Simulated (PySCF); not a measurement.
## Ionisation energy of Po⁸⁰⁺ by level of theory

Po⁸⁰⁺ [He] 2s2 (1S) → Po⁸¹⁺ [He] 2s1 (2S), as a difference of total energies. Computed with PySCF 2.14 in an uncontracted even-tempered set (18 s from 66 bohr⁻², ratio 2.2; 8 p from 100 bohr⁻², ratio 2.4; 5 d from 300 bohr⁻², ratio 2.4; 5 f from 450 bohr⁻², ratio 2.4; 4 g from 680 bohr⁻², ratio 2.4), with scalar relativity by spin-free X2C-1e. Correlated levels: nothing frozen; virtual orbitals above 40 to 60 times the deepest correlated orbital energy dropped. The calculations carry no spin-orbit coupling.

```tsv
method	ionisation energy (eV)
UHF	26031.3
LDA	26017.9
PBE	26042.6
PBE0	26040.1
r2SCAN	26028.3
B2PLYP	26037.7
TPSSh	26039.5
MP2 (all electrons)	26035.5
SCS-MP2 (all electrons)	26036.3
```

How much does correlation contribute at MP2 (all electrons)?

26035.5 − (26031.3) = 4.2 eV, measured against UHF.

For this ion Breit and QED terms and the two-electron picture change, all absent here, outweigh the differences among the correlated methods.

For comparison: 25990 ± 150 eV (theoretical estimate listed by NIST; NIST Atomic Spectra Database, ionization energies).
